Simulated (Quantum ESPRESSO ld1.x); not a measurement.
Results of a calculation; reference values are marked as such.
Question: Coherent X-ray form factor from a spherical all-electron density. Code: ld1.x of Quantum ESPRESSO 7.5. Model: scalar-relativistic Kohn-Sham, LDA (Slater exchange, Perdew-Zunger correlation), spin-polarised, spherical densities, point nucleus.

sin(theta)/lambda (1/angstrom),f0 (electrons)
0.05,45.954
0.1,45.816
0.15,45.587
0.2,45.270
0.25,44.867
0.3,44.382
0.4,43.186
0.5,41.721
0.6,40.039
0.8,36.239
1,32.217
1.25,27.439
1.5,23.373
2,17.833

The species is in the configuration that NIST lists as its ground one. Which atom or ion scatters so?

Answer: The uranium ion U46+, [Kr] 4d10. Extrapolating in s^2 from the first two rows gives f0(0) = 46.0, near the electron count 46; among species with that count, the fall with angle is slower the higher Z, and the table is that of Z = 92.

Cost: the run behind this needed 0.86 s of wall time on one thread (processor not recorded).
